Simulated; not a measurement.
```yaml
crystal:
  periodic: [false, false, false]
  atoms:
    - {symbol: Sr, position_ang: [-0.252208, -0.297931, -0.163441]}
    - {symbol: Sr, position_ang: [1.209517, -3.468340, 0.691398]}
    - {symbol: Sr, position_ang: [3.133516, -1.332477, -1.911130]}
    - {symbol: Sr, position_ang: [-2.185486, -3.057228, -1.798208]}
    - {symbol: Sr, position_ang: [-4.093372, -1.693260, 0.924298]}
    - {symbol: Sr, position_ang: [-5.242665, -0.702690, -2.649013]}
    - {symbol: S, position_ang: [2.430919, -0.937864, 0.716793]}
    - {symbol: S, position_ang: [-1.477905, -2.722458, 1.079153]}
    - {symbol: S, position_ang: [0.651796, -2.609995, -2.049843]}
    - {symbol: S, position_ang: [-5.041972, -3.097711, -1.317209]}
    - {symbol: S, position_ang: [-2.925540, -0.078646, -1.217799]}
basis:
  gaussian: {orbitals: def2-TZVP, initial_orbitals: start.molden}
total_charge: 1
magnetization: {spin_polarized: true, initial_magnetization: 1}
hamiltonian: {xc: {name: wB97X-V}}
scf: {omitted_lower_state_checks: [starts]}
output: {orbitals: {seedname: orbitals}}
```

The file start.molden holds the orbitals of an earlier run on this structure, at another level or in another basis.

```sh
$ dft run in.yaml --threads 4 --pin off --events-out ev --progress --plain --max-ram 6963MiB
```

(1) Does this run fit into the memory that it is given?

Results:

(1) No. It has 383 basis functions, and the program plans for 10 GiB where 7 GiB are given.

The wB97X-V/def2-TZVP single point behind this (11 atoms in its input) lasted 22 s of wall time on 4 threads of Intel Xeon at 2.5 GHz. The host was shared, and the program was a development build.
